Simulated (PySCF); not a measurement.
C₅H₁₅NSi₂.
Structure used (PBE0-D3(BJ)/def2-SVP), in Å, numbered top down from 1:
```xyz
23
C5H15NSi2 angstrom
C     -2.843   -1.282    0.743
N     -2.103   -0.344   -0.064
C     -2.877    0.247   -1.125
Si    -0.722    0.484    0.609
C      0.488   -0.730    1.435
C      1.922   -0.236    1.185
C      2.195    0.020   -0.305
Si     0.842    1.183   -0.988
H     -2.189   -1.761    1.487
H     -3.688   -0.814    1.291
H     -3.268   -2.087    0.115
H     -3.293   -0.535   -1.788
H     -2.248    0.902   -1.747
H     -3.732    0.853   -0.759
H     -1.085    1.567    1.595
H      0.345   -1.715    0.957
H      0.295   -0.859    2.512
H      2.089    0.700    1.751
H      2.652   -0.959    1.589
H      3.207    0.423   -0.466
H      2.138   -0.930   -0.864
H      1.252    2.620   -0.878
H      0.506    0.900   -2.419
```

Computed with PySCF at PBE0/pcSseg-1, non-relativistic, on one gas-phase PBE0-D3(BJ)/def2-SVP geometry that isn't relaxed in the solvent. The solvent is an IEF-PCM continuum (Bondi radii, 1.10 Å for H, scaled by 1.2). The model holds no explicit solvent molecules, cavitation or dispersion.

Gas phase at PBE0/pcSseg-1: HOMO -6.20 eV, LUMO 0.25 eV, dipole 1.03 D.

Q: What does the continuum do to the energy, the frontier levels and the dipole at PBE0/pcSseg-1 in chloroform?

A: 
```
   solvent      ε  E(solvent) − E(gas) (kJ/mol)  polarisation term (kJ/mol)  distortion of the solute (kJ/mol)  HOMO (eV)  LUMO (eV)  dipole (D)
chloroform  4.711                         -4.96                       -5.27                               0.31      -6.14       0.31        1.24
```

Polarisation term: ½ Σ q·V over the induced surface charges. Distortion: the rise of the solute's own energy as its density leaves the gas-phase optimum.

Q: Which radius a makes the point-dipole formula ΔE = −[(ε − 1)/(2ε + 1)]·μ²/a³ give the value in chloroform, with the gas-phase dipole?

A: μ = 0.404 au and |ΔE| = 0.00189 Eh give a = 1.66 Å; the farthest nucleus lies 3.74 Å from the centroid of the nuclei, so such a sphere wouldn't even hold the nuclei. The formula assumes a rigid point dipole at the centre of a sphere.

Q: Give the dipole vector in the frame of the coordinates (D, pointing from negative to positive charge), gas and chloroform.

A: Gas (-0.38, -0.93, 0.22), solvent (-0.43, -1.13, 0.28). Its length changes by +21 % and its direction by 2°.

Q: Which ESP-fitted charges (PBE0/pcSseg-1) respond most in chloroform (means over atoms taken as equivalent)?

A: 
```tsv
atoms	environment	gas (e)	solvent (e)	change
Si4	SiH silicon	+0.429	+0.453	+0.024
N2	silicon-bound nitrogen	-0.203	-0.224	-0.021
H15	Si–H hydrogen	-0.145	-0.159	-0.014
C1/C3	N-methyl carbon	-0.365	-0.376	-0.011
C5	sp3 carbon bound to silicon	-0.300	-0.306	-0.006
H9 (×6)	methyl hydrogen	+0.131	+0.137	+0.006
H22	Si–H hydrogen	-0.080	-0.086	-0.006
H17	methylene hydrogen	+0.090	+0.095	+0.005
```

Two timed runs behind this (PBE0/pcSseg-1 NMR shielding; inputs of 23 atoms) needed 47 s of wall time each, on one thread of Arm Neoverse V1. The hosts were shared with other jobs, which can slow a run.
